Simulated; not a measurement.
Input (B2GP-PLYP/def2-TZVPD):

Input:
```yaml
crystal:
  periodic: [false, false, false]
  atoms:
    - {symbol: C, position_ang: [1.56348962, 0.97603541, 0.77472909]}
    - {symbol: C, position_ang: [0.59807497, 0.37896046, 0.28393512]}
    - {symbol: C, position_ang: [-0.53568589, -0.49210624, 0.08415472]}
    - {symbol: O, position_ang: [-1.11572118, -0.50652215, -0.97403390]}
    - {symbol: H, position_ang: [-0.82950277, -1.12516051, 0.93535760]}
basis:
  gaussian:
    orbitals: def2-TZVPD
hamiltonian:
  xc: {name: B2GP-PLYP}
magnetization: {spin_polarized: true, initial_magnetization: 1}
correlation: {electrons: outside_noble_gas}
```

Output:

```
Functional definition: B2GP-PLYP
integrals: 0.20 GiB planned
1016 factors; integrals over basis functions are off by at most 1.1e-3 eV
mean field: 0.78 GiB planned
mean field evaluation 1: about -5154.3105 eV, gradient 2.5e1 eV
mean field evaluation 2: about -5154.4172 eV, gradient 2.4e1 eV
mean field evaluation 4: about -5156.9977 eV, gradient 8.6e0 eV
mean field evaluation 8: about -5157.7719 eV, gradient 8.0e-1 eV
mean field evaluation 16: about -5157.8058 eV, gradient 1.5e-1 eV
mean field evaluation 32: about -5157.8377 eV, gradient 2.0e-6 eV
mean field evaluation 64: about -5157.7504 eV, gradient 4.7e-1 eV
mean field evaluation 96: about -5157.8516 eV, gradient 2.4e-6 eV
mean field -5157.85160092 eV, -189.5475502166 hartree, gradient 2.4e-6 eV, S^2 0.805335; 10 other end points of the search recorded, 0 dependent functions left out
4 core orbitals not correlated
reference -5157.85171462 eV, -189.5475543948 hartree; 10, 9 occupied and 146, 147 virtual orbitals, 1016 factors
second order -19.89870581 eV of doubles, -0.00000000 eV of singles
Total energy: -5165.01524871 eV, -189.8108094171 hartree
```

It need not be the lowest isomer of its formula.
